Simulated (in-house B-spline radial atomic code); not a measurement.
## Cf⁵⁺: [Ar] 3d10 4s2 (4p1/2)1 (4p3/2)4 4d10 4f14 5s2 5p6 5d10 5f8 6s2 6p6 (with a hole in an inner shell)

Level of theory: Dirac-Hartree-Fock, average of the jj configuration, Fermi nucleus of rms radius 5.84348 fm; calculated with a radial B-spline atomic code at the basis-set limit.

Effective charges: Z_r = [3n² - l(l+1)]/(2<r>) from the radius, Z_e = n√(-2ε) from the energy, and Slater's rules. Values are occupation-weighted means over j. An effective charge above Z reflects the relativistic contraction of the inner shells.

| shell | electrons | ε (eV) | <r> (bohr) | Z_r | Z_e | Slater |
| --- | --- | --- | --- | --- | --- | --- |
| 1s | 2 | -136100 | 0.0124 | 120.97 | 100.02 | 97.70 |
| 2s | 2 | -26339 | 0.05114 | 117.33 | 88.00 | 93.85 |
| 2p | 6 | -21921 | 0.04842 | 103.26 | 80.28 | 93.85 |
| 3s | 2 | -6947.7 | 0.1334 | 101.17 | 67.79 | 86.75 |
| 3p | 6 | -5703.2 | 0.1381 | 90.50 | 61.42 | 86.75 |
| 3d | 10 | -4504.4 | 0.1278 | 82.13 | 54.59 | 76.85 |
| 4s | 2 | -1941.9 | 0.2878 | 83.38 | 47.79 | 70.60 |
| 4p | 5 | -1483.5 | 0.3145 | 73.14 | 41.77 | 70.60 |
| 4d | 10 | -1074.7 | 0.3221 | 65.19 | 35.55 | 59.85 |
| 4f | 14 | -646.03 | 0.3125 | 57.59 | 27.56 | 48.45 |
| 5s | 2 | -515.4 | 0.5883 | 63.74 | 30.77 | 41.20 |
| 5p | 6 | -375.86 | 0.6563 | 55.61 | 26.28 | 41.20 |
| 5d | 10 | -216.85 | 0.7604 | 45.37 | 19.96 | 27.85 |
| 6s | 2 | -129.37 | 1.261 | 42.83 | 18.50 | 14.45 |
| 6p | 6 | -89.454 | 1.49 | 35.58 | 15.38 | 14.45 |
| 5f | 8 | -77.501 | 1.008 | 31.25 | 11.93 | 18.55 |

The least bound orbital is 5f7/2 at -76.64 eV, while the most diffuse is 6p3/2 (<r> = 1.553 bohr against 1.016 bohr): energy order and size order differ. The part-filled 4p shell lies below the filled 6p shell in orbital energy.

For the 1s electron the small component carries 14.8 % of the norm, the zero-frequency Breit interaction raises the level by 637.4 eV, self-energy by 455.3 eV, and vacuum polarisation lowers it by 125.2 eV.

Run time: the calculation behind this needed 1.7 s of wall time on one thread (processor not recorded).
